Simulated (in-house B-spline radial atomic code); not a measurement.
The outermost shell (largest non-relativistic mean radius) with and without relativity; Dirac values are averaged over j. Computed with an all-electron radial atomic-structure program (B-spline basis): non-relativistic Hartree-Fock and Dirac-Hartree-Fock, averages of the configuration (point nuclei without relativity, finite nuclei with it).

```tsv
ion	configuration	outermost shell	radius non-relativistic (bohr)	radius Dirac (bohr)	radius change (%)	level non-relativistic (eV)	level Dirac (eV)	spin-orbit splitting (eV)
B2+	[He] 2s1	2s	1.6361	1.6355	-0.034028	-37.820	-37.831	-
O2+	[He] 2s2 2p2	2s	1.0331	1.0321	-0.098295	-67.603	-67.673	-
Ar2+	[Ne] 3s2 3p4	?	?	?	?	?	?	?
Ti2+	[Ar] 3d2	?	?	?	?	?	?	?
V2+	[Ar] 3d3	3d	1.2906	1.2968	0.48548	-28.990	-28.803	0.0617
Fe2+	[Ar] 3d6	3d	1.0551	1.0599	0.45814	-34.760	-34.516	0.16335
Rh2+	[Kr] 4d7	4d	1.4199	1.4325	0.8817	-32.686	-32.188	0.46307
I2+	[Kr] 4d10 5s2 5p3	5p	2.2511	2.2259	-1.1199	-28.759	-28.928	1.3082
Pr2+	[Xe] 4f3	?	?	?	?	?	?	?
Gd2+	[Xe] 4f7 5d1	5d	2.339	2.3957	2.4236	-19.837	-19.163	0.23529
Yb2+	[Xe] 4f14	5p	1.516	1.4554	-3.9927	-46.148	-48.524	6.4707
Fm2+	[Rn] 5f12	6p	1.7297	1.5847	-8.3794	-41.557	-47.543	16.411
```

Task: Fill in the row of Ar2+.

Result: outermost shell: 3p; radius non-relativistic (bohr): 1.4753; radius Dirac (bohr): 1.4741; radius change (%): -0.076256; level non-relativistic (eV): -42.179; level Dirac (eV): -42.176; spin-orbit splitting (eV): 0.23041.

Task: Fill in the row of Ti2+.

Result: outermost shell: 3d; radius non-relativistic (bohr): 1.4022; radius Dirac (bohr): 1.4093; radius change (%): 0.50832; level non-relativistic (eV): -26.880; level Dirac (eV): -26.708; spin-orbit splitting (eV): 0.040797.

Task: Fill in the row of Pr2+.

Result: outermost shell: 5p; radius non-relativistic (bohr): 1.8013; radius Dirac (bohr): 1.7654; radius change (%): -1.9945; level non-relativistic (eV): -38.755; level Dirac (eV): -39.552; spin-orbit splitting (eV): 3.0166.

Task: Which member changes most?

Result: Fermium (Fm2+): its 6p shell contracts by 8.4 %.

Run times: 24 timed runs behind this took 0.02 to 2.3 s of wall time each (median 0.26 s), on one thread (processor not recorded).
